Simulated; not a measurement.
System: HSiO, charge 1, singlet. HSiO+ (parent SMILES [SiH]=O, singlet).
B3LYP-D3(BJ)/def2-TZVP minimum from the program:
```
Si
O 1 1.4891
H 1 1.4811 2 180.00
```
Charge +1, spin multiplicity 1.

Total energies in aug-cc-pV(T+d)Z, 10 correlated electrons, 6 frozen orbitals. UHF or UKS for unpaired electrons; spin-orbit terms are left out. Cores are frozen in correlated methods. No relativity. The T1 diagnostic of HSiO+ reaches 0.032 in this basis. The spin of HSiO+ was assumed, and the state is the lowest solution found for it.

```tsv
method	program	energy (Eh)	minus CCSDT(Q) (mEh)
HF	unnamed code	-364.05227	368.00
MP2	unnamed code	-364.40056	19.71
CCSD	unnamed code	-364.39870	21.56
CCSD(T)	unnamed code	-364.41796	2.31
CCSDT(Q)	unnamed code	-364.42027	0.00
```

Rough core times of the program's runs on a shared machine: CCSD(T) under 20 s, CCSDT(Q) 6 min.
